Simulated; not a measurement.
One composition, many first guesses: SeF2. Multiplicity 1 throughout.

Calculation: PBE/def2-TZVP, restricted.

```tsv
	start	first stationary point	final structure	point group	ΔE (kcal/mol)
A	bent 150	minimum	same bonds, bent, 98°	C2v	0.0
B	bent 90	minimum	same bonds, bent, 98°	C2v	0.0
C	linear	first-order saddle (D∞h; linear; against the end: F–Se 1.85 against 1.76 Å; sorted bond angles differing by up to 82°)	same bonds, bent, 98°	C2v	0.0
D	bent 120	minimum	same bonds, bent, 98°	C2v	0.0
```

A symmetric start tends to keep its symmetry and may stop on a saddle point; such points were followed down their imaginary modes. At the linear point of C the restricted solution lacks cylindrical symmetry, so the two bends are not degenerate (246i and 261 cm⁻¹) and only one is imaginary. ΔE is the electronic energy of the final structure above the lowest one found. Bonds are judged by distance (1.2 times the sum of covalent radii, 1.32 for bridging hydrogen, 1.5 where pieces are held stiffly; atoms across a flat four-ring of two O, N, S or halogen bridges, and doubly bridged s-block atoms, are not joined). A few starts can't show that the lowest structure is among them.
